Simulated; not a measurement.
Reaction R1 + R2 → P1, each structure at its B3LYP-D3(BJ)/def2-TZVP stationary point, reached from a drawn start (curvature not checked).
R1: Cl4Ti (SMILES [Cl][Ti]([Cl])([Cl])[Cl]), charge 0, multiplicity 1.
R2: NH3 (SMILES N), charge 0, multiplicity 1.
P1, Cl4H3NTi (SMILES N.[Cl][Ti]([Cl])([Cl])[Cl]) (charge 0, multiplicity 1, Z-matrix in Å and degrees):
```
Ti
Cl 1 2.2121
Cl 1 2.2245 2 97.96
Cl 1 2.2246 2 98.05 3 -119.98
Cl 1 2.2247 2 98.05 3 119.99
N 1 2.3071 3 82.03 2 -179.99
H 6 1.0151 1 110.52 3 -59.94
H 6 1.0151 7 108.40 1 121.27
H 6 1.0151 7 108.41 8 117.46
```

P less R. No zero-point or thermal terms; no spin–orbit coupling. One arrangement of each flexible species, with no search for the lowest. No counterpoise correction.

Frozen-core correlation throughout.

The values were computed with an electronic-structure code. No computed number here is a measurement.

Total energies in hartree:

| structure | PBE/def2-TZVPPD | B3LYP/def2-TZVPPD | CCSD(T)/def2-SVPD |
|---|---|---|---|
| R1 | -2689.654132 | -2690.679306 | -2686.787818 |
| R2 | -56.512626 | -56.590291 | -56.376994 |
| P1 | -2746.189487 | -2747.289260 | -2743.199982 |

Q: Work out the reaction energy at each level in kJ/mol (1 hartree = 2625.49964 kJ/mol), and say how far PBE/def2-TZVPPD lies from CCSD(T)/def2-SVPD.

A: 
- PBE/def2-TZVPPD: (-2746.189487) − (-2689.654132) − (-56.512626) = -0.022729 hartree = -59.7 kJ/mol
- B3LYP/def2-TZVPPD: (-2747.289260) − (-2690.679306) − (-56.590291) = -0.019663 hartree = -51.6 kJ/mol
- CCSD(T)/def2-SVPD: (-2743.199982) − (-2686.787818) − (-56.376994) = -0.035170 hartree = -92.3 kJ/mol
PBE/def2-TZVPPD less CCSD(T)/def2-SVPD: 32.6 kJ/mol. CCSD(T)/def2-SVPD is the level counted from, and no exact or measured value. Its basis is much smaller than def2-TZVPPD, and without counterpoise correction basis-set superposition makes the adduct too strongly bound, so the difference mixes basis and method and cannot be put down to PBE alone.
